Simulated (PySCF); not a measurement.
# ReO3(CH3): one run

ReO3(CH3) (singlet). PySCF 2.14.0, RKS r2SCAN, Re def2-SVP with ECP60, O def2-SVP, C def2-SVP, H def2-SVP; non-relativistic Hamiltonian with scalar-relativistic core potentials where named; density fitting; no spin-orbit coupling. Purpose: all atoms moved at random, sigma 0.15 A.

```python
mol = gto.M(atom='''
Re     0.00973     0.00439     0.08191
O      1.05702     0.95151     1.17427
O     -1.11419    -1.01743     1.04424
O      0.95796    -0.92596    -0.95051
C     -1.14988     1.35313    -1.38338
H     -1.72529     0.29390    -1.81085
H     -1.84460     1.85716    -0.52743
H     -0.47468     1.76724    -1.91218''',
    basis={'Re': 'def2-SVP', 'O': 'def2-SVP', 'C': 'def2-SVP', 'H': 'def2-SVP'},
    ecp={'Re': 'def2-SVP'},
    charge=0, spin=0)
mf = dft.RKS(mol, xc='R2SCAN')
mf.grids.atom_grid = (50, 194)
mf = mf.density_fit()  # fitting sets: Re def2-universal-JKFIT, O def2-universal-JKFIT, C def2-universal-JKFIT, H def2-universal-JKFIT
mf.conv_tol = 1e-08; mf.max_cycle = 55
mf.kernel(dm0)  # dm0: converged density of the relaxed state
mf.nuc_grad_method().kernel()
```

Run from Python with OMP_NUM_THREADS=2; the lines above give its settings. Where DIIS fails, smearing, a level shift and second-order steps follow.
It took 5.7 s on 2 threads of Intel(R) Xeon(R) 6975P-C (Granite Rapids), with other jobs on the host, from an already converged density.

(1) Where do the frontier levels lie, over both spins?

(2) What are the Mulliken charges and spins?

(3) What forces act on the atoms (eV/Å)?

(4) How does its energy compare with the relaxed singlet of charge +0 in vacuum?

Answers

(1) HOMO -8.14 eV, LUMO -4.21 eV. 

(2) 
```tsv
atom	charge (e)	spin (e)
Re1	1.048	0.000
O2	-0.360	0.000
O3	-0.369	0.000
O4	-0.303	0.000
C5	-0.458	0.000
H6	0.163	0.000
H7	0.171	0.000
H8	0.108	0.000
```

(3) 
```
Re  -1.01  1.10  3.96
O   -2.23 -1.70 -2.42
O    2.13  2.35 -2.39
O    0.46 -0.52 -0.60
C   -7.28 -7.86  7.93
H    1.41  3.39  0.62
H    1.55 -0.54 -2.61
H    4.96  3.80 -4.50
```
Forces carry noise of the integration grid, about 0.01 to 0.03 eV/Å.

(4) It lies 2.132 eV higher.
